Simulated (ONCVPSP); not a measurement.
## What the settings do to the ONCV potential of Fm (Z = 100)

Base potential:

fermium (Fm), optimised norm-conserving Vanderbilt (ONCV), made with ONCVPSP 4.0.1 (PBE, scalar-relativistic). Core [Xe] 4f14 5d10, reference 5f12 6s2 6p6 7s1 (charge +1). Waves: 6s+7s: rc 2.30 bohr, ncon 3, nbas 7, qcut 6.3 1/bohr, 2 projectors; 6p: rc 2.70 bohr, ncon 5, nbas 8, qcut 6.3 1/bohr, 2 projectors, debl 2.8 Ha; d scattering state at 0.23 Ha: rc 2.10 bohr, ncon 4, nbas 7, qcut 5 1/bohr, 2 projectors, debl 1 Ha; 5f: rc 1.45 bohr, ncon 4, nbas 9, qcut 13.6 1/bohr, 2 projectors, debl 2.5 Ha. Local part: polynomial inside 1.40 bohr (lpopt 5, dvloc0 0 Ha). Core correction: none.

In the d channel the program set the typed energies aside and used 0.050, 1.050 Ha.

Cutoffs, loose and tight: the cutoffs (Ha) at which the residual kinetic energy of the hardest occupied pseudo-wave falls to 1 and 0.1 mHa per electron. They do not see the model core or the augmentation charge, which bear on the density cutoff. Test errors are all-electron minus pseudo excitation energies from the reference, over the configurations 5f12 6s2 6p6 7s2; 5f12 6s2 6p6 7s0; 5f11 6s2 6p6 7s0; 5f12 6s2 6p6 6d1 7s0. A dash means not determined; rows that change the core or the reference have their own tests.

| change | outcome | cutoff, loose | cutoff, tight | bound ghosts | GHOST(+) flags above zero | largest test error (meV) |
| --- | --- | --- | --- | --- | --- | --- |
| base | generated, projector energies reset by the program | 65 Ha | 73 Ha | none | s, p | +61 |
| p: qcut 3.6 | generated, projector energies reset by the program | 65 Ha | 73 Ha | none | s, p | +67 |
| p: qcut 4.3 | generated, projector energies reset by the program | 65 Ha | 73 Ha | none | s, p | +75 |
| p: qcut 5.2 | generated, projector energies reset by the program | 65 Ha | 73 Ha | none | s, p | +71 |
| p: qcut 5.8 | generated, projector energies reset by the program | 65 Ha | 73 Ha | none | s, p | +66 |
| p: qcut 6.7 | generated, projector energies reset by the program | 65 Ha | 73 Ha | none | s, p | +56 |
| p: qcut 7.6 | generated, projector energies reset by the program | 65 Ha | 73 Ha | none | s, p | +44 |
| p: qcut 8.2 | failed: ERROR pspot: first pseudo wave function has node, program will stop | – | – | – | – | – |
| p: qcut 8.8 | generated, projector energies reset by the program | 65 Ha | 73 Ha | none | s, p | +41 |
| p: qcut 9.6 | failed: ERROR pspot: first pseudo wave function has node, program will stop | – | – | – | – | – |

Reading the sweep of the qcut of the p channel (base included, trends over the rows without a ghost): The loose cutoff stays near 65 Ha. The median size of the test errors (rows with all tests solved) stays near 9.1 meV. The generation fails at 8.2, 9.6 1/bohr.

Cost: 10 timed runs behind this (2 unconverged or failed) lasted 0.67 to 8.4 s of wall time each (median 6.8 s), on one thread (processor not recorded).
